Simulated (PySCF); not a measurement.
Computed data (PySCF): GFN2-xTB geometry, NMR shieldings at PBE0/pcSseg-1/GIAO. One averaged value for each set of equivalent atoms, no relativistic terms, in vacuum, a single conformation.

δ = σ(ref) − σ, references computed at the same level: 1H (σref 31.72) and 13C (σref 186.93) against TMS. Shifts are as computed. Against solution values, carbons near 30 ppm lie about +3 ppm off and those near 130 ppm about +5 ppm. Of 1211 compounds with measured shifts, 218 miss one by over three times the rms of a fit or turn the order of signals round; such compounds aren't used in these exercises. OH and NH positions are gas-phase values without hydrogen bonding to other molecules.

Task: Order these molecules by the shift of their most deshielded carbon-bound hydrogen, lowest δ first.
A. N#CCC([SiH3])[SiH3]
B. Fc1ccccc1-n1ncnc1F
C. OCCC1=CC1

Result: A (2.31 ppm, hydrogen on an sp3 CH2 α to a nitrile), C (7.03 ppm, hydrogen on an alkene CH), B (8.23 ppm, hydrogen on an aromatic CH).

Task: Order these molecules by the shift of their most deshielded carbon, lowest δ first.
A. C1=C(c2ccccc2)P1
B. Fc1ccccc1-n1ncnc1F
C. OCCC1=CC1

Result: C (127.8 ppm, fully substituted alkene carbon), A (138.6 ppm, aromatic CH), B (166.1 ppm, aromatic carbon bearing fluorine).

Task: How many 13C and 1H signals does each give (equivalence by symmetry and fast rotation, but not about amide C–N or C=N bonds)? `Fc1ccccc1-n1ncnc1F`, `N#CCC([SiH3])[SiH3]`, `C1=C(c2ccccc2)P1`, `OCCC1=CC1`

Result: Fc1ccccc1-n1ncnc1F: 8 C, 5 H; N#CCC([SiH3])[SiH3]: 3 C, 3 H; C1=C(c2ccccc2)P1: 6 C, 5 H; OCCC1=CC1: 5 C, 5 H.

Cost: 4 timed runs behind this (PBE0/pcSseg-1 NMR shielding; inputs of 14 to 18 atoms) needed 15 to 82 s of wall time each, on one thread of Arm Neoverse V1 or Intel Xeon 6975P-C (where recorded). Some hosts were shared with other jobs, which can slow a run.
